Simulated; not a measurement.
Frontier orbitals of CH$_{5}$AsO$_{2}$Si (`O[SiH]1CO[AsH]1`).

Cartesian coordinates in Å:
```
O 0.084 1.818 -1.089
Si -0.300 0.282 -0.643
C 1.018 -0.477 0.482
O 0.359 -0.373 1.752
As -1.413 -0.047 1.435
H -0.419 2.228 -1.794
H -0.749 -0.480 -1.845
H 1.980 0.045 0.520
H 1.215 -1.530 0.237
H -1.775 -1.466 0.946
```

The species carries charge 0 and has multiplicity 1. Correlated methods include outer-core shells of As, which these sets cover unevenly. Scalar relativity is left out up to krypton. Geometry: relaxed with PBE0-D4/def2-TZVP. It is one conformer, not always the lowest. Basis def2-TZVPP.

```json
{"functional": "ωB97M-V", "HOMO (eV)": "-8.98", "LUMO (eV)": "1.13"}
```

**Question.** Give HOMO and LUMO (eV) with LDA (SPW92), PBE, revPBE, BLYP, r2SCAN, B97M-V, PBE0, B3LYP, r2SCANh, r2SCAN0, HSE06 (plane-wave form), BHLYP, CAM-B3LYP, LC-ωPBE, ωB97X-V, HF. (Estimate.)

**Answer.** The program gave:
| functional | HOMO | LUMO |
| --- | --- | --- |
| LDA (SPW92) | -5.94 | -1.97 |
| PBE | -5.80 | -1.72 |
| revPBE | -5.75 | -1.62 |
| BLYP | -5.67 | -1.59 |
| r2SCAN | -6.06 | -1.51 |
| B97M-V | -6.13 | -1.48 |
| PBE0 | -6.93 | -0.81 |
| B3LYP | -6.73 | -1.03 |
| r2SCANh | -6.48 | -1.18 |
| r2SCAN0 | -7.09 | -0.70 |
| HSE06 (plane-wave form) | -6.54 | -1.19 |
| BHLYP | -7.91 | 0.17 |
| CAM-B3LYP | -8.18 | 0.28 |
| LC-ωPBE | -9.46 | 1.47 |
| ωB97X-V | -9.14 | 1.33 |
| HF | -9.37 | 2.54 |

B3LYP here is the variant with VWN-RPA as its local correlation; programs differ in this. LC-ωPBE has ω = 0.4 bohr⁻¹. Positive LUMOs are unbound and depend on the basis.

Wall times of runs on this molecule (10 atoms): LC-wPBE/def2-TZVPP single point, 2.6 s; PBE0-D4/def2-TZVPP single point, 3.2 s; wB97X-V/def2-TZVPP single point, 8 s; wB97M-V/def2-TZVPP single point, 12 s; PBE0-D4/def2-TZVP relaxation, 35 s; PBE0-D4/def2-TZVP vibrational analysis, 2.5 min. They ran on 4 threads of Arm Neoverse V2. The hosts were shared with other jobs. The program was a development build.
